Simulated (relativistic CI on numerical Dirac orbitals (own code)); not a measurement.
Energy levels of Hs¹⁰³⁺

Computed by Dirac-Coulomb-Breit CI, separate exchange-only KLI orbitals for each configuration, model QED (radiative potential, 1s self-energy scaled to tabulated hydrogen-like ionisation energies), unscaled Slater integrals (own radial code, finite nucleus).

CI space (outside the closed core 1s2): 2s2 2p, 2s 2p2, 2p3, 2s2 3s, 2s2 3p, 2s2 3d, 2p2 3s, 2p2 3p, 2s 2p 3s, 2p2 3d, 2s 2p 3p, 2s2 4s, 2s 2p 3d, 2s2 4p, 2s2 4d, 2s2 4f. Levels of other configurations are missing.

The lowest level is 2s2 2p 2P°_1/2, with 100 % of that term; Hund's rules for 2s2 2p give 2P° with J = 1/2, in agreement.

| No. | Configuration | Term | J | E (Ry) | % | Next component (%) | Landé g | Lifetime (s) |
| --- | --- | --- | --- | --- | --- | --- | --- | --- |
| 1 | 2s2 2p | 2P° | 1/2 | 0.00 | 100 |  | 0.537 |  |
| 2 | 2s 2p2 | 4P | 1/2 | 38.64 | 46 | 33 2S | 1.893 | 1.66e-11 |
| 3 | 2s2 2p | 2P° | 3/2 | 687.35 | 99 | 1 2p3 2P° | 1.252 | 1.24e-13 |
| 4 | 2s 2p2 | 4P | 3/2 | 713.26 | 89 | 7 2D | 1.564 | 9.89e-14 |
| 5 | 2s 2p2 | 2D | 5/2 | 715.99 | 66 | 34 4P | 1.237 | 5.96e-12 |
| 6 | 2s 2p2 | 2D | 3/2 | 726.51 | 60 | 40 2P | 0.928 | 1.27e-15 |
| 7 | 2s 2p2 | 2P | 1/2 | 726.88 | 67 | 33 4P | 1.274 | 1.23e-15 |
| 8 | 2p3 | 2P° | 3/2 | 765.33 | 49 | 27 2D° | 1.255 | 1.70e-15 |
| 9 | 2s 2p2 | 4P | 5/2 | 1402.78 | 66 | 34 2D | 1.373 | 5.09e-15 |
| 10 | 2s 2p2 | 2S | 1/2 | 1417.11 | 67 | 21 4P | 1.865 | 1.59e-15 |
| 11 | 2s 2p2 | 2P | 3/2 | 1417.28 | 56 | 33 2D | 1.128 | 8.23e-16 |
| 12 | 2p3 | 4S° | 3/2 | 1445.56 | 56 | 44 2D° | 1.395 | 8.34e-16 |
| 13 | 2p3 | 2D° | 5/2 | 1446.55 | 100 |  | 1.109 | 8.50e-16 |
| 14 | 2p3 | 2P° | 1/2 | 1454.74 | 100 |  | 0.537 | 8.12e-16 |
| 15 | 2s2 3s | 2S | 1/2 | 2045.57 | 98 | 1 2p2 3s 4P | 1.948 | 4.44e-16 |
| 16 | 2s2 3p | 2P° | 1/2 | 2057.08 | 96 | 2 2s 2p 3s 2P° | 0.621 | 9.73e-15 |
| 17 | 2s 2p 3s | 4P° | 1/2 | 2070.08 | 87 | 12 2P° | 2.341 | 4.86e-16 |
| 18 | 2s 2p 3s | 4P° | 3/2 | 2072.38 | 56 | 44 2P° | 1.456 | 4.46e-16 |
| 19 | 2s 2p 3s | 2P° | 1/2 | 2077.96 | 96 | 2 4P° | 0.562 | 5.12e-16 |
| 20 | 2s 2p 3p | 4D | 1/2 | 2079.35 | 72 | 22 2P | 0.193 | 7.97e-16 |
| 21 | 2s 2p 3p | 4D | 3/2 | 2081.45 | 38 | 36 2D | 1.011 | 3.05e-16 |
| 22 | 2s 2p 3p | 4P | 1/2 | 2090.01 | 44 | 32 2S | 1.829 | 4.85e-16 |
| 23 | 2p2 3s | 4P | 1/2 | 2114.82 | 44 | 32 2S | 1.950 | 5.36e-16 |
| 24 | 2p2 3p | 2P° | 1/2 | 2122.85 | 47 | 37 4D° | 0.613 | 2.01e-16 |
| 25 | 2p3 | 2P° | 3/2 | 2140.73 | 50 | 28 2D° | 1.249 | 5.54e-16 |
| 26 | 2s2 3p | 2P° | 3/2 | 2260.39 | 99 | 1 2p2 3p 2P° | 1.298 | 6.00e-15 |
| 27 | 2s2 3d | 2D | 3/2 | 2266.31 | 98 | 1 2p2 3d 2D | 0.764 | 1.02e-16 |
| 28 | 2s 2p 3p | 4P | 3/2 | 2284.77 | 33 | 26 4D | 1.382 | 1.79e-15 |
| 29 | 2s 2p 3p | 2D | 5/2 | 2287.25 | 43 | 40 4D | 1.262 | 6.97e-15 |
| 30 | 2s 2p 3p | 2D | 3/2 | 2288.16 | 42 | 26 2P | 1.187 | 8.20e-16 |
| 31 | 2s 2p 3p | 2P | 1/2 | 2288.55 | 45 | 29 2S | 1.355 | 4.85e-16 |
| 32 | 2s 2p 3d | 4F° | 3/2 | 2289.72 | 65 | 17 2D° | 0.586 | 3.50e-16 |
| 33 | 2s 2p 3d | 2F° | 5/2 | 2292.23 | 39 | 35 4F° | 0.944 | 6.78e-16 |
| 34 | 2s 2p 3d | 2P° | 3/2 | 2293.72 | 30 | 28 2D° | 1.064 | 9.00e-17 |
| 35 | 2s 2p 3d | 4D° | 1/2 | 2294.22 | 51 | 43 2P° | 0.465 | 8.26e-17 |
| 36 | 2s2 3d | 2D | 5/2 | 2309.98 | 98 | 1 2p2 3d 2D | 1.167 | 1.32e-16 |
| 37 | 2p2 3p | 2P° | 3/2 | 2327.67 | 35 | 18 4D° | 1.293 | 7.17e-16 |
| 38 | 2p2 3d | 2D | 3/2 | 2332.31 | 43 | 31 4F | 0.763 | 6.30e-16 |
| 39 | 2s 2p 3d | 4P° | 5/2 | 2333.63 | 33 | 31 4D° | 1.281 | 1.31e-16 |
| 40 | 2s 2p 3d | 2F° | 7/2 | 2336.11 | 43 | 34 4F° | 1.179 | 1.33e-16 |
| 41 | 2s 2p 3d | 2F° | 5/2 | 2337.34 | 43 | 29 2D° | 1.055 | 1.30e-16 |
| 42 | 2s 2p 3d | 2P° | 3/2 | 2338.01 | 39 | 32 2D° | 1.149 | 1.31e-16 |
| 43 | 2p2 3d | 2D | 5/2 | 2376.39 | 37 | 17 4D | 1.167 | 1.31e-16 |
| 44 | 2s2 4s | 2S | 1/2 | 2734.19 | 100 |  | 1.973 | 6.39e-16 |
| 45 | 2s2 4p | 2P° | 1/2 | 2738.71 | 100 |  | 0.637 | 1.24e-15 |
| 46 | 2s 2p 3s | 4P° | 5/2 | 2760.23 | 100 |  | 1.515 | 6.85e-16 |
| 47 | 2s 2p 3s | 2P° | 3/2 | 2764.27 | 73 | 27 4P° | 1.340 | 3.75e-16 |
| 48 | 2s 2p 3p | 2D | 5/2 | 2772.65 | 44 | 38 4D | 1.249 | 3.15e-16 |
| 49 | 2s 2p 3s | 2P° | 1/2 | 2773.17 | 89 | 11 4P° | 0.806 | 2.87e-16 |
| 50 | 2s 2p 3p | 4P | 3/2 | 2773.18 | 45 | 28 4S | 1.568 | 7.78e-16 |
| 51 | 2s 2p 3s | 2P° | 3/2 | 2774.68 | 83 | 17 4P° | 1.336 | 4.91e-16 |
| 52 | 2s 2p 3p | 2P | 1/2 | 2784.44 | 45 | 29 2S | 1.249 | 2.58e-16 |
| 53 | 2s 2p 3p | 2D | 3/2 | 2784.51 | 60 | 19 2P | 0.932 | 3.61e-16 |
| 54 | 2p2 3s | 4P | 3/2 | 2798.59 | 88 | 8 2P | 1.608 | 5.87e-16 |
| 55 | 2p2 3s | 2D | 5/2 | 2799.40 | 66 | 34 4P | 1.250 | 5.39e-16 |
| 56 | 2p2 3s | 2P | 1/2 | 2800.01 | 66 | 33 4P | 1.256 | 3.21e-16 |
| 57 | 2p2 3s | 2D | 3/2 | 2800.62 | 63 | 36 2P | 0.893 | 3.35e-16 |
| 58 | 2p2 3p | 4P° | 1/2 | 2805.78 | 50 | 28 4D° | 1.699 | 1.83e-16 |
| 59 | 2p2 3p | 4D° | 3/2 | 2805.98 | 52 | 24 2D° | 1.073 | 1.83e-16 |
| 60 | 2p2 3p | 2F° | 5/2 | 2806.37 | 51 | 30 2D° | 0.983 | 1.83e-16 |
| 61 | 2p2 3p | 2P° | 3/2 | 2815.35 | 43 | 24 2D° | 1.251 | 1.82e-16 |
| 62 | 2s2 4p | 2P° | 3/2 | 2822.43 | 100 |  | 1.314 | 4.39e-15 |
| 63 | 2s2 4d | 2D | 3/2 | 2824.70 | 100 |  | 0.779 | 2.35e-16 |
| 64 | 2s2 4d | 2D | 5/2 | 2843.34 | 100 |  | 1.181 | 2.96e-16 |
| 65 | 2s2 4f | 2F° | 5/2 | 2844.35 | 100 |  | 0.838 | 5.57e-16 |
| 66 | 2s2 4f | 2F° | 7/2 | 2852.90 | 100 |  | 1.125 | 5.96e-16 |
| 67 | 2s 2p 3p | 4D | 7/2 | 2973.66 | 100 |  | 1.360 | 7.39e-15 |
| 68 | 2s 2p 3p | 2P | 3/2 | 2975.26 | 55 | 32 4S | 1.426 | 7.54e-16 |
| 69 | 2s 2p 3p | 4P | 5/2 | 2977.60 | 54 | 42 2D | 1.351 | 8.53e-16 |
| 70 | 2s 2p 3p | 2S | 1/2 | 2978.41 | 47 | 42 2P | 1.271 | 4.62e-16 |

Energies count from the lowest computed level; ° marks odd parity; lifetimes are radiative, by E1, M1, E2, M2, E3 decay to levels of this space only.

The mean weight of the leading LS term, summed over parents, in these 70 levels is 66 %, and that of the leading jj configuration (from the same eigenvectors) 99 %, so jj coupling describes them better and the LS labels are nominal.

At this charge energies of transitions that change n are usually good to better than 1 %, and those within a shell (Δn = 0) to a few per cent.

LS names give the leading component of a level, which can be under half, so a name can repeat, a term be missing and a line seem to break the LS rules.

Time and hardware: the run behind this needed 2.1 s of wall time on one thread (processor not recorded).
